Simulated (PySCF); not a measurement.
## Bonding in `FC(F)(F)C/C=C/[S-]`

Species: C₄H₄F₃S (charge -1).
Numbering: `[F:1][C:2]([F:3])([F:4])[CH2:5]/[CH:6]=[CH:7]/[S-:8]` (hydrogens: H9, H10 on C5; H11 on C6; H12 on C7)

Structure used (GFN2-xTB), in Å, numbered top down from 1:
```
atom  x, y, z in Å
F1    -2.7284   -0.1302    0.6727
C2    -1.5596    0.3770    0.1741
F3    -1.8733    0.7863   -1.0681
F4    -1.3330    1.4854    0.8926
C5    -0.4359   -0.6355    0.2159
C6     0.8448   -0.0915   -0.3466
C7     1.9619    0.0618    0.3908
S8     3.4605    0.6174   -0.1633
H9    -0.7981   -1.5079   -0.3456
H10   -0.3000   -0.9201    1.2624
H11    0.8394    0.1688   -1.3944
H12    1.9229   -0.2123    1.4482
```

Bond orders from the PBE0/pcSseg-1 density (PySCF). One conformer (not necessarily the lowest) at the GFN2-xTB geometry, without solvent, vibrations or thermal averaging. The pcSseg-1 basis has no diffuse functions, a weakness for an anion.

(1) How far do the computed orders between heavy atoms stray from the drawn ones?

(2) Give the Mayer order of every bond, beside its length.

Results:

(1) The largest departure is 0.357, at C6–C7 (drawn double, 1.643). Drawn single, order above 1.12: C7–S8 (1.312). Drawn double or triple, more than 0.30 short of the drawn order: C6–C7 (1.643). The SMILES, with its formal charges, is one Lewis structure only.

(2) 
| bond | drawn as | length (Å) | Mayer order |
| --- | --- | --- | --- |
| F1–C2 | single | 1.368 | 0.946 |
| C2–F3 | single | 1.345 | 0.990 |
| C2–F4 | single | 1.340 | 1.014 |
| C2–C5 | single | 1.513 | 1.001 |
| C5–C6 | single | 1.501 | 1.036 |
| C6–C7 | double | 1.347 | 1.643 |
| C7–S8 | single | 1.692 | 1.312 |
| C5–H9 | single | 1.099 | 0.928 |
| C5–H10 | single | 1.093 | 0.935 |
| C6–H11 | single | 1.080 | 0.960 |
| C7–H12 | single | 1.093 | 0.942 |

By pair of heavy elements: C–F: lowest F1–C2 (0.946, 1.368 Å), highest C2–F4 (1.014, 1.340 Å). C–C: lowest C2–C5 (1.001, 1.513 Å), highest C6–C7 (1.643, 1.347 Å).

Task: Sum the orders of all bonds at each heavy atom with more than one neighbour and set the sums beside the valence in the SMILES.

Result: C2 3.951 (drawn 4), C5 3.900 (drawn 4), C6 3.639 (drawn 4), C7 3.897 (drawn 4). Orders between atoms that aren't bonded are not in these sums.

Mayer orders depend on the basis set.

A run of the PBE0/pcSseg-1 NMR shielding calculation behind this (12 atoms in its input) took 9.3 s (wall time) on one thread of AMD EPYC 9R45, with a peak memory of 0.76 GiB. The host was shared with other jobs.
